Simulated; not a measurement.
Cost and result up the ladder for Al(NH3)Me3 (C₃H₁₂AlN) (17 atoms). Charge 0, multiplicity 1. Geometry: PBE-D4/def2-SVP.

```xyz
17

Al   -0.2129    0.1244    0.1288
C    -1.5708    0.0595   -1.3304
C     0.6209    1.8930    0.5214
C    -0.4582   -1.1293    1.6602
N     1.3997   -0.8184   -0.8461
H     1.1702   -1.7847   -1.1200
H     2.2356   -0.8662   -0.2458
H     1.6736   -0.3190   -1.7045
H    -2.5319    0.5069   -0.9917
H    -1.8187   -0.9745   -1.6595
H    -1.2740    0.6312   -2.2380
H    -0.1051    2.5637    1.0331
H     0.9472    2.4415   -0.3906
H     1.5017    1.8275    1.1985
H     0.4408   -1.2155    2.3109
H    -0.7388   -2.1602    1.3486
H    -1.2794   -0.7800    2.3251
```

The program on 4 threads of Arm Neoverse N1 on a shared host. Times are rough, and most runs start from the orbitals of an earlier one. ωB97M-V/def2-TZVP serves as the yardstick here, not as an exact answer. Differences are given only for rows in sets of like size (and for xTB, whose basis is part of the method), since another set adds its own error. Binding counts from free atoms at the same level (Al doublet, C triplet, N quartet, H doublet; other spins of the atoms weren't run), without zero-point energy or a counterpoise term.

Correlated methods freeze 9 core orbitals. The rows differ in basis, and correlated rows in double-zeta sets carry the largest basis error.

Correlated methods converge slowly with the basis, most of all in double-zeta sets.

```json
{"level": "PBE-D4/def2-SVP", "functions": "134", "wall time": "2.1 s", "binding energy per atom (eV)": "3.74", "difference from ωB97M-V/def2-TZVP (eV)": "–"}
{"level": "LDA (SPW92)/def2-TZVP", "functions": "233", "wall time": "2.3 s", "binding energy per atom (eV)": "4.13", "difference from ωB97M-V/def2-TZVP (eV)": "0.43"}
{"level": "PBE0-D4/def2-SVP", "functions": "134", "wall time": "2.6 s", "binding energy per atom (eV)": "3.71", "difference from ωB97M-V/def2-TZVP (eV)": "–"}
{"level": "PBE-D4/def2-TZVP (with forces)", "functions": "233", "wall time": "4.5 s", "binding energy per atom (eV)": "3.72", "difference from ωB97M-V/def2-TZVP (eV)": "0.03"}
{"level": "MP2/def2-TZVP", "functions": "233", "wall time": "4.6 s", "binding energy per atom (eV)": "3.57", "difference from ωB97M-V/def2-TZVP (eV)": "-0.13"}
{"level": "PBE0-D4/def2-TZVP", "functions": "233", "wall time": "6.5 s", "binding energy per atom (eV)": "3.69", "difference from ωB97M-V/def2-TZVP (eV)": "-0.01"}
{"level": "r2SCAN-D4/def2-TZVP", "functions": "233", "wall time": "7.5 s", "binding energy per atom (eV)": "3.69", "difference from ωB97M-V/def2-TZVP (eV)": "-0.01"}
{"level": "r2SCAN0-D4/def2-TZVP", "functions": "233", "wall time": "9 s", "binding energy per atom (eV)": "3.66", "difference from ωB97M-V/def2-TZVP (eV)": "-0.04"}
{"level": "ωB97M-V/def2-TZVP", "functions": "233", "wall time": "16 s", "binding energy per atom (eV)": "3.70", "difference from ωB97M-V/def2-TZVP (eV)": "0.00"}
{"level": "CCSD(T)/def2-SVP", "functions": "134", "wall time": "23 s", "binding energy per atom (eV)": "3.53", "difference from ωB97M-V/def2-TZVP (eV)": "–"}
```
